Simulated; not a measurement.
Coupled-cluster diagnostics for Au(CO)Me (C₂H₃AuO).

Geometry of the singlet (PBE0-D4/def2-SVP):

```xyz
7

Au   -0.476   -0.289   -0.263
C    -1.993   -1.207   -1.108
O    -2.866   -1.735   -1.597
C     1.105    0.669    0.615
H     1.900   -0.046    0.884
H     0.791    1.188    1.535
H     1.539    1.419   -0.066
```

In the def2 sets Au takes a core potential; there is no spin–orbit coupling. Correlated methods freeze 3 core orbitals; core or outer-core shells of Au are correlated, in sets that lack core-valence functions.

(1) Estimate the CCSD(T) correlation energy, the shares of MP2 and (T), T1 and the reference's ⟨S²⟩ for: charge 0, singlet, own geometry in def2-TZVPP; and the rough time on 4 threads of Arm Neoverse V2 on a shared host.

## Answers

(1) 
```csv
state,basis,correlation (eV),MP2 share (%),(T) share (%),T1,⟨S²⟩ (pure),wall time
"charge 0, singlet, own geometry",def2-TZVPP,-33.063,99.5,4.3,0.016,0.00 (0.00),83 s
```
Customary marks for T1 are 0.02 (closed shells), 0.045 (open shells) and about 0.05 (3d metals). T1 stays under 0.02 throughout.
